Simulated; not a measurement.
A set of 12 reactions (substitution), with CCSD(T)/CBS values in kJ/mol:

| reaction | ΔE |
| --- | --- |
| `CC(N)O[SiH3]` + NH₃ → `CC(N)N` + `O[SiH3]` | 5.6 |
| `CCC[SiH3]` + `CN[SiH2]O` → `CN(C)[SiH2]O` + `CC[SiH3]` | 28.6 |
| `[Cl][Sn]([Cl])([Cl])[c]1ccccc1` + H₂S → `Sc1ccccc1` + `[Cl][SnH]([Cl])[Cl]` | 50.3 |
| `N=C=C(O)[SiH3]` + H₂Se → `N=C=C([SiH3])[SeH]` + H₂O | -88.6 |
| `ClC[SiH2]B(Cl)Cl` + HBr → `ClCBr` + `[SiH3]B(Cl)Cl` | 60.6 |
| `[Se]=C[S][SbH2]` + H₂Te → `[Se]=C[TeH]` + `[SH][SbH2]` | -4.0 |
| `N=[C](F)[Zn][F]` + H₂S → `N=C(F)S` + `[F][ZnH]` | 22.9 |
| `CS[CH2][GeH3]` + CH₃OH → `CO[CH2][GeH3]` + CH₃SH | 45.5 |
| `O=C(O)[CH2][GaH2]` + CH₃OH → `COCC(=O)O` + `[GaH3]` | 94.5 |
| `O[CH2][GeH2][OH]` + NH₃ → `N[CH2][GeH2][OH]` + H₂O | -23.3 |
| `B[SiH](C)OC` + `CNP` → `CN(C)P` + `B[SiH2]OC` | 63.0 |
| `CC[SiH](N)F` + H–F → `N[SiH](F)CF` + CH₄ | 63.8 |

Gas-phase electronic energies from the program, PBE0-D4/def2-TZVP geometries. CBS: MP2 limit from def2 TZ/QZ plus the TZ coupled-cluster correction, frozen cores. This one scheme is used for every species. DFT in def2-TZVPP. def2 core potentials past Kr. For Br, Ga, Ge, Sb, Se, Sn, Te outer-core shells are correlated without core-valence functions, which leaves a few kJ/mol of doubt a bond. Scalar relativity is left out up to krypton. Each species was taken in one conformer, which may not be the lowest. Close contacts that the SMILES don't draw, and that count in the energies: Ga···O 2.50 Å in `O=C(O)[CH2][GaH2]`.

Question: Give the mean, mean absolute and largest difference (level minus CCSD(T)/CBS, kJ/mol) for: PBE-D4, r2SCAN-D4, PBE0-D4, ωB97M-V, B2PLYP, HF/def2-TZVPP, MP2/def2-TZVPP, SCS-MP2/def2-TZVPP, CCSD/def2-TZVPP, HF/def2-QZVPP, SCS-MP2/def2-QZVPP, HF/CBS(def2), MP2/CBS(def2), CCSD/CBS(def2). (An estimate is asked.)

Answer: the program gave:
```csv
level,mean,mean absolute,largest
PBE-D4,-2.8,7.8,-15.0
r2SCAN-D4,-2.4,7.6,-15.1
PBE0-D4,-2.1,5.7,-13.3
ωB97M-V,-1.5,6.1,-12.1
B2PLYP,-3.1,6.2,-14.8
HF/def2-TZVPP,-5.6,10.4,-28.5
MP2/def2-TZVPP,-0.3,3.8,-14.6
SCS-MP2/def2-TZVPP,-2.2,3.0,-5.2
CCSD/def2-TZVPP,-1.1,2.9,-8.0
HF/def2-QZVPP,-5.8,10.2,-29.4
SCS-MP2/def2-QZVPP,-1.7,2.0,-7.2
HF/CBS(def2),-5.8,10.2,-29.5
MP2/CBS(def2),0.5,5.1,-17.7
CCSD/CBS(def2),-0.3,1.3,2.3
```

The largest T1 diagnostic in the set is 0.018, for `[F][ZnH]` (customary mark 0.02).

CCSD(T)/CBS is a level of theory with its own doubt, and the functionals carry their triple-zeta basis error, so these figures describe this set and don't rank the functionals.

Wall times of runs on species here (2 to 15 atoms): PBE-D4/def2-TZVPP single point (44 runs), 0.2 to 4.1 s each on 2 to 4 threads, plus one NVIDIA H100 GPU for 2 of the runs; B97M-V/def2-TZVPP single point (43 runs), 0.45 to 12 s each on 2 to 4 threads, plus one NVIDIA H100 GPU for 2 of the runs; PBE0-D4/def2-TZVP relaxation (44 runs), 0.6 s to 1.8 min each on 2 to 4 threads, plus one NVIDIA H100 GPU for 2 of the runs; PBE0-D4/def2-TZVP vibrational analysis (43 runs), 0.8 s to 4.1 min each on 2 to 4 threads, plus one NVIDIA H100 GPU for 2 of the runs. They ran on various AMD EPYC, Arm Neoverse and Intel Xeon processors (where recorded). Some hosts and some GPUs were shared, and the program was a development build.
